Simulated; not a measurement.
A set of 12 reactions (group exchange), with CCSD(T)/CBS values in kJ/mol:

```tsv
reaction	ΔE
`Cc1ccsc1` + `BCCO` → `BC(C)CO` + `c1ccsc1`	7.6
`NB[SiH2]N` + `CC(F)OCCF` → `NBOCCF` + `CC(F)[SiH2]N`	-152.1
`[SiH3]OCS` + `O=CO[SiH2]F` → `O=C([SiH3])O[SiH2]F` + `OCS`	100.1
`FC[Se][AlH2]` + SiH₄ → `[AlH2][Se][SiH3]` + `CF`	-106.0
`C#C[BH][ZnH]` + `CO[CH2][GaH2]` → `CO[CH2][GaH][ZnH]` + `BC#C`	-63.2
`C=C(F)C(=C)F` + `[AlH2][O][SiH3]` → `C=C(F)[SiH2][O][AlH2]` + `C=CF`	-27.2
`N[SiH2]B(F)F` + `CC(Cl)Br` → `CC(Cl)[SiH2]N` + `FB(F)Br`	-145.6
`[Cl][GeH3]` + `C=COB(O)O` → `OB(O)[O][GeH3]` + `C=CCl`	29.1
`C[Si](C)(P)Cl` + CH₄ → `C[Si](C)(C)Cl` + PH₃	22.1
`[NH2][In]([NH2])[SH]` + `C=C(N)CBr` → `[NH2][In]([SH])[Br]` + `C=C(N)CN`	-111.4
`O/C=N/[SiH2]Cl` + `CO[SiH2]Cl` → `Cl[SiH2]O[SiH2]Cl` + `C/N=C/O`	-83.7
`C#C[BH][ZnH]` + `C/C=C\F` → `C/C=[C](/F)[ZnH]` + `BC#C`	-4.2
```

Isolated molecules relaxed with PBE0-D4/def2-TZVP; ΔE leaves out vibrations. CCSD(T)/CBS is the MP2 limit (def2-TZVPP, def2-QZVPP) plus CCSD(T) − MP2 in def2-TZVPP, frozen cores. This one scheme is used for every species. Double bonds are as drawn, so ΔE can hold a change between cis and trans. DFT in def2-TZVPP. B3LYP here is the variant with VWN-RPA as its local correlation; programs differ in this. def2 core potentials past Kr. For Br, Ga, Ge, In, Se outer-core shells are correlated without core-valence functions, which leaves a few kJ/mol of doubt a bond. Scalar relativity is left out up to krypton. Each species was taken in one conformer, which may not be the lowest. Close contacts that the SMILES don't draw, and that count in the energies: O···B 1.76 Å in `BC(C)CO`; Al···F 2.01 Å in `FC[Se][AlH2]`; Al···F 2.08 Å in `C=C(F)[SiH2][O][AlH2]`.

Task: Give the mean, mean absolute and largest difference (level minus CCSD(T)/CBS, kJ/mol) for: r2SCAN-D4, PBE0-D4, B3LYP-D4, ωB97X-V, ωB97M-V, B2PLYP, PBE, r2SCAN, MP2/def2-TZVPP, CCSD/def2-TZVPP, MP2/def2-QZVPP, SCS-MP2/def2-QZVPP, HF/CBS(def2), CCSD/CBS(def2). (An estimate is asked.)

Result: the program gave:
```tsv
level	mean	mean absolute	largest
r2SCAN-D4	1.9	3.8	8.6
PBE0-D4	2.2	6.6	-11.5
B3LYP-D4	2.5	4.0	9.5
ωB97X-V	2.0	4.1	-9.3
ωB97M-V	0.0	4.0	-8.4
B2PLYP	2.3	3.8	10.8
PBE	4.9	8.2	14.4
r2SCAN	2.2	3.9	9.5
MP2/def2-TZVPP	-0.2	4.2	7.9
CCSD/def2-TZVPP	1.0	2.9	6.3
MP2/def2-QZVPP	-0.9	4.0	-8.2
SCS-MP2/def2-QZVPP	0.3	3.4	8.1
HF/CBS(def2)	2.1	13.3	33.7
CCSD/CBS(def2)	-0.2	2.4	5.1
```

The largest T1 diagnostic in the set is 0.016, for `C#C[BH][ZnH]` (customary mark 0.02).

CCSD(T)/CBS is a level of theory with its own doubt, and the functionals carry their triple-zeta basis error, so these figures describe this set and don't rank the functionals.

Wall-clock times of runs on species here (4 to 15 atoms): PBE0-D4/def2-TZVPP single point (46 runs), 0.25 to 5.5 s each on 2 to 4 threads, plus one NVIDIA H100 GPU for 2 of the runs; r2SCAN-D4/def2-TZVPP single point (46 runs), 0.6 to 7.5 s each on 2 to 4 threads, plus one NVIDIA H100 GPU for 2 of the runs; wB97X-V/def2-TZVPP single point (46 runs), 0.75 to 13 s each on 2 to 4 threads, plus one NVIDIA H100 GPU for 2 of the runs; CCSD(T)/def2-QZVPP single point (5 runs), 4.8 to 41 s each on 2 to 4 threads; PBE0-D4/def2-TZVP relaxation (46 runs), 0.85 to 77 s each on 2 to 4 threads, plus one NVIDIA H100 GPU for 2 of the runs; PBE0-D4/def2-TZVP vibrational analysis (33 runs), 1.7 s to 4.7 min each on 2 to 4 threads. They ran on various AMD EPYC, Arm Neoverse and Intel Xeon processors (where recorded). Some hosts and some GPUs were shared with other jobs. The program was a development build.
